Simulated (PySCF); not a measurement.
Computed shifts of a molecule C3H9FOSi, PBE0/pcSseg-1 run with PySCF, GIAO, gas phase, equivalent atoms averaged, in ppm (number of nuclei): ¹³C: 12.8 (1), 10.4 (1), -3.4 (1). ²⁹Si: 15.1 (1). ¹⁹F: -160.4 (1). ¹H: 2.11 (1), 1.31 (3), 0.71 (2), 0.51 (3). References: ¹³C against TMS (σ = 186.3 ppm); ²⁹Si against TMS (σ = 352.7 ppm); ¹⁷O against H2O (σ = 334.2 ppm); ¹⁹F against CFCl3 (σ = 167.2 ppm); ¹H against TMS (σ = 31.56 ppm), references at their B3LYP-D3(BJ)/def2-TZVP geometries, non-relativistic. Geometry optimised at B3LYP-D3(BJ)/def2-SVP. Other conformers were not sampled.

Which structure fits?
(A) CC[Si](C)(O)F
(B) CCO[SiH2]CF
(C) C[C@H](F)CO[SiH3]
(D) CC[Si@H](O)CF

A, CC[Si](C)(O)F
